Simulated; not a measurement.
`[SiH3]O[CH2][ZnH]` + `C[SiH2]N` → `C[SiH2][NH][ZnH]` + `CO[SiH3]` at 600 K and 1 bar (ligand exchange at a Zn–C bond).

Isolated molecules relaxed with PBE0-D4/def2-TZVP; ΔE leaves out vibrations. CCSD(T)/CBS is the MP2 limit (def2-TZVPP, def2-QZVPP) plus CCSD(T) − MP2 in def2-TZVPP, frozen cores. Scalar relativity is left out up to krypton. Each species was taken in one conformer, which may not be the lowest.

| species | CCSD(T)/CBS energy (Eh) | H − E (kJ/mol) | S (J/(mol·K)) |
| --- | --- | --- | --- |
| `[SiH3]O[CH2][ZnH]` | -2184.28160 | 223.8 | 442.2 |
| `C[SiH2]N` | -386.08232 | 261.1 | 384.5 |
| `C[SiH2][NH][ZnH]` | -2164.46335 | 263.6 | 454.8 |
| `CO[SiH3]` | -405.93001 | 222.4 | 366.2 |

H − E and S are ideal-gas, rigid-rotor, harmonic terms from PBE0-D4/def2-TZVP, for one conformer and one mirror image of each species. 1 Eh = 2625.50 kJ/mol, R = 8.31446 J/(mol·K).

**Question.** By hand: ΔE, ΔH, ΔS and ΔG.

**Answer.** ΔE = (-2164.46335) + (-405.93001) − (-2184.28160) − (-386.08232) = -0.02944 Eh = -77.3 kJ/mol. Δ(H − E) = 263.6 + 222.4 − 223.8 − 261.1 = 1.1, so ΔH = -76.2 kJ/mol. ΔS = 454.8 + 366.2 − 442.2 − 384.5 = -5.7 J/(mol·K). ΔG = -76.2 − 600 × (-5.7)/1000 = -72.8 kJ/mol.

**Question.** By hand: the equilibrium constant, and the temperature at which ΔG would vanish if ΔH and ΔS stayed fixed.

**Answer.** log₁₀ K = −ΔG/(RT ln 10) = 6.3. ΔG = 0 at ΔH/ΔS = 13368 K, far beyond where these terms or the molecules hold.

The number of gas molecules stays the same, so ΔS is small and ΔH decides. A doubt of 5 kJ/mol in ΔE shifts log₁₀ K by 0.4 here. Other conformers and mirror images would add mixing entropy, several J/(mol·K) or more a flexible species. Modes under 60 cm⁻¹, often nearly free rotors, make the harmonic entropy too high. These are equilibria of isolated gas molecules and say nothing of rates. Largest T1 diagnostic: 0.014 (customary marks: 0.02 for closed shells, 0.045 for open ones).

Wall-clock times of runs on species here (9 to 11 atoms): PBE0-D4/def2-TZVPP single point (4 runs), 2.5 to 2.9 s each on 2 to 4 threads; MP2/def2-QZVPP single point (2 runs), 16 to 18 s each on 2 threads; PBE0-D4/def2-TZVP relaxation (4 runs), 15 to 52 s each on 2 to 4 threads; CCSD(T)/def2-TZVPP single point (2 runs), 40 to 50 s each on 2 threads; PBE0-D4/def2-TZVP vibrational analysis (4 runs), 80 s to 2.6 min each on 2 to 4 threads. They ran on Arm Neoverse V2 or Intel Xeon Platinum 8488C (where recorded). Some hosts were shared, and the program was a development build.
